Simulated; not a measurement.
Basis-set extrapolation for C4H7BS (PBE0-D4/def2-TZVP geometry, frozen core). Multiplicity 1, RHF reference.

|  | def2-TZVPP | def2-QZVPP |
| --- | --- | --- |
| HF | -577.722049 | -577.741510 |
| MP2 correlation | -0.947939 | -1.010774 |
| CCSD(T) correlation | -1.041985 | not run |

Energies in hartree. Use E(X) = E(∞) + A·exp(−7.88·√X) for Hartree–Fock and E(X) = E(∞) + B·X^(−2.97) for correlation, with X = 3 and 4, and add CCSD(T) minus MP2 of the smaller set to the MP2 limit.

Q: What is the CCSD(T) energy at the basis-set limit?

A: HF limit: -577.741510 + (-0.019461) × 0.13774 = -577.74419. MP2 limit: -1.010774 + (-0.062835) × 0.74074 = -1.05732. Higher-order term: -1.041985 − (-0.947939) = -0.09405. Total: -578.89556 hartree, 345.3 kJ/mol below CCSD(T)/def2-TZVPP.

Wall times of runs on this molecule (13 atoms): PBE0-D4/def2-TZVPP single point, 2.2 s; CCSD(T)/def2-TZVPP single point, 2.7 min. They ran on 4 threads (processor not recorded). The program was a development build.
